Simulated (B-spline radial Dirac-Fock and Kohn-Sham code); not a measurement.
# Internal conversion coefficients of Lr at 15.1 keV

Z = 103 (lawrencium), transition energy 15.1 keV. These are calculated numbers from a radial atomic solver; the model is a Dirac-Hartree-Slater potential of the neutral atom with a Latter tail (no hole, which puts coefficients of high multipoles low close above an edge), finite nucleus with surface currents. The K shell is not open to conversion at this energy. Subshells that would emit electrons below 1 keV are left out.

| subshell | electron energy (keV) | E4 | E5 | M1 | M3 | M5 |
| --- | --- | --- | --- | --- | --- | --- |
| M1 | 7.19 | 856000 | 1.53e+07 | 629 | 1.48e+07 | 1.23e+10 |
| M2 | 7.61 | 4.30e+08 | 1.25e+10 | 99.0 | 269000 | 1.17e+08 |
| M3 | 9.25 | 3.12e+08 | 8.71e+09 | 2.68 | 1.52e+08 | 2.54e+12 |
| M4 | 9.91 | 2.09e+09 | 4.12e+11 | 0.490 | 1.45e+06 | 1.50e+10 |
| M5 | 10.22 | 2.49e+09 | 4.20e+11 | 0.229 | 4.64e+06 | 5.56e+12 |
| total |  | 7.92e+09 | 1.40e+12 | 1010 | 2.45e+08 | 1.27e+13 |

Question: For a pure E5 transition, what fraction of decays emits a photon?

Answer: 1/(1 + α) = 7.12e-13 with the total α = 1.40e+12; the total includes the outer subshells that are not listed.
